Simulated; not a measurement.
Program: an electronic-structure code.

input.yaml

```yaml
crystal:
  periodic: [false, false, false]
  atoms:
    - { symbol: In, position_ang: [-0.448852, -0.657234, -0.244783] }
    - { symbol: Br, position_ang: [0.217228, -1.788464, 1.831846] }
    - { symbol: Cl, position_ang: [0.745812, -1.001275, -2.21047] }
    - { symbol: Cl, position_ang: [-2.406373, 0.595192, -0.34439] }
    - { symbol: H, position_ang: [1.08454, 1.216807, 0.773734] }
    - { symbol: H, position_ang: [0.807645, 1.634874, 0.194162] }
basis:
  gaussian: { orbitals: def2-SVP }
hamiltonian:
  xc: pbe0
  dispersion: d4
neb:
  order_check: false
  images: 9
  f_tol: 0.03
  max_iterations: 8
  initial_path: linear
  final_atoms:
    - { symbol: In, position: [-0.32417405, 0.37109843, -0.82285111] }
    - { symbol: Br, position: [0.51643304, -1.01459537, 1.75710245] }
    - { symbol: Cl, position: [0.49194932, -1.31290709, -2.24183198] }
    - { symbol: Cl, position: [-2.62088858, 0.12458927, -0.39911224] }
    - { symbol: H, position: [1.38655749, 0.03634511, 2.1749994] }
    - { symbol: H, position: [0.55012278, 1.79536965, -0.46820751] }
```

Launched with:

```bash
$ dft run input.yaml --threads 2 --pin off --max-ram 3072MiB --backend cpu --events-out ev --progress --plain --runs-dir out
```

Does this input run?

The program refused the input.

```
Error: 6 input errors — fix all and re-run
  1. invalid value for `neb.final_atoms`: atom 0 takes position alone, and under basis.gaussian position_ang alone
  2. invalid value for `neb.final_atoms`: atom 1 takes position alone, and under basis.gaussian position_ang alone
  3. invalid value for `neb.final_atoms`: atom 2 takes position alone, and under basis.gaussian position_ang alone
  4. invalid value for `neb.final_atoms`: atom 3 takes position alone, and under basis.gaussian position_ang alone
  5. invalid value for `neb.final_atoms`: atom 4 takes position alone, and under basis.gaussian position_ang alone
  6. invalid value for `neb.final_atoms`: atom 5 takes position alone, and under basis.gaussian position_ang alone
```

Time and hardware: the PBE0-D4/def2-SVP path search behind this (6 atoms in its input) lasted 0.03 s of wall time on 2 threads of Intel Xeon 6975P-C (Granite Rapids). The host was shared with other jobs. The program was a development build.
